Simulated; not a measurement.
All-electron atom: Se2+ in [Ar] 3d10 4s2 4p2 (the NIST ground configuration). Method: Dirac Kohn-Sham, LDA (Slater exchange, Perdew-Wang correlation), spin-unpolarised, spherical densities, finite nucleus; open shells fill j = l - 1/2 first; Fermi nuclear charge, rms radius 4.14 fm; computed with a radial shooting solver on a logarithmic mesh with Libxc functionals.

Unscreened Slater integrals over Kohn-Sham orbitals (eV). Large and small components are both included. Empty in this configuration: 4p3/2.

\begin{tabular}{lr}
integral & value \\ \hline
F0(4p1/2,4p1/2) & 12.503 \\
F0(4p1/2,4s1/2) & 13.381 \\
G1(4p1/2,4s1/2) & 8.9629 \\
F0(4p1/2,3d5/2) & 16.198 \\
G3(4p1/2,3d5/2) & 1.1129 \\
F0(4p1/2,3d3/2) & 16.209 \\
G1(4p1/2,3d3/2) & 1.2187 \\
F0(4p1/2,4p3/2) & 12.404 \\
G2(4p1/2,4p3/2) & 6.5313 \\
F0(4s1/2,4s1/2) & 14.510 \\
F0(4s1/2,3d5/2) & 18.452 \\
G2(4s1/2,3d5/2) & 1.7000 \\
F0(4s1/2,3d3/2) & 18.466 \\
G2(4s1/2,3d3/2) & 1.6789 \\
F0(4s1/2,4p3/2) & 13.256 \\
G1(4s1/2,4p3/2) & 8.7995 \\
F0(3d5/2,3d5/2) & 39.698 \\
F2(3d5/2,3d5/2) & 18.822 \\
F4(3d5/2,3d5/2) & 11.802 \\
F0(3d5/2,3d3/2) & 39.833 \\
F2(3d5/2,3d3/2) & 18.881 \\
G2(3d5/2,3d3/2) & 18.846 \\
G4(3d5/2,3d3/2) & 11.817 \\
F0(3d5/2,4p3/2) & 15.967 \\
F2(3d5/2,4p3/2) & 3.3616 \\
G1(3d5/2,4p3/2) & 1.1787 \\
G3(3d5/2,4p3/2) & 1.0699 \\
F0(3d3/2,3d3/2) & 39.970 \\
F2(3d3/2,3d3/2) & 18.942 \\
F0(3d3/2,4p3/2) & 15.977 \\
F2(3d3/2,4p3/2) & 3.3396 \\
G1(3d3/2,4p3/2) & 1.1648 \\
G3(3d3/2,4p3/2) & 1.0587 \\
F0(4p3/2,4p3/2) & 12.309 \\
F2(4p3/2,4p3/2) & 6.4875 \\
\end{tabular}

Cost: the run behind this took 0.08 s on one thread (processor not recorded).
